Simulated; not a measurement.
Cost and result up the ladder for nido-B6H10 (Et for H, site b on B) (C₂H₁₄B₆) (22 atoms). The state is a singlet with charge 0. Geometry: r2SCAN-D4/def2-SVP.

Cartesian coordinates in Å:
```
B 1.270 -1.147 1.946
B 0.281 0.278 1.748
B 0.331 -1.191 -0.671
B -0.322 0.341 0.043
B 1.315 -0.205 0.406
B 1.294 -2.006 0.536
C -0.813 1.634 -0.747
C -1.631 1.342 -2.008
H 2.027 -1.117 2.878
H 0.248 1.247 2.456
H 0.344 -1.386 -1.855
H 0.080 2.225 -1.014
H -1.394 2.280 -0.065
H -1.929 2.269 -2.523
H -1.058 0.737 -2.729
H -2.554 0.785 -1.774
H 2.256 0.441 0.032
H 2.073 -2.810 0.101
H 0.021 -0.887 2.370
H -0.966 0.206 1.204
H -0.935 -0.754 -0.409
H 0.061 -2.280 0.076
```

The program on 4 threads of Arm Neoverse V2 on a shared host. Times are rough, and most runs start from the orbitals of an earlier one. PBE0-D4/def2-TZVP serves as the yardstick here, not as an exact answer. Differences are given only for rows in sets of like size (and for xTB, whose basis is part of the method), since another set adds its own error. Binding counts from free atoms at the same level (B doublet, C triplet, H doublet; other spins of the atoms weren't run), without zero-point energy or a counterpoise term.

LC-ωPBE has ω = 0.4 bohr⁻¹. Correlated methods freeze 8 core orbitals. Another isomer (singlet) lies 0.04 eV lower at PBE0-D4/def2-TZVP; other spin states weren't run for this one.

Correlated methods converge slowly with the basis.

```tsv
level	functions	wall time	binding energy per atom (eV)	difference from PBE0-D4/def2-TZVP (eV)
HF/STO-3G	54	0.25 s	4.04	–
PBE-D4/def2-SVP	182	2.1 s	4.01	–
PBE0-D4/def2-SVP	182	3 s	3.99	–
PBE-D4/def2-TZVP (with forces)	332	5.5 s	3.97	0.03
LC-ωPBE/def2-TZVP	332	5.5 s	3.91	-0.03
PBE0-D4/def2-TZVP	332	7.5 s	3.94	0.00
MP2/def2-TZVP	332	7.5 s	3.80	-0.14
r2SCAN-D4/def2-TZVP	332	8.5 s	3.94	0.00
B97M-V/def2-TZVP	332	20 s	3.93	-0.01
```
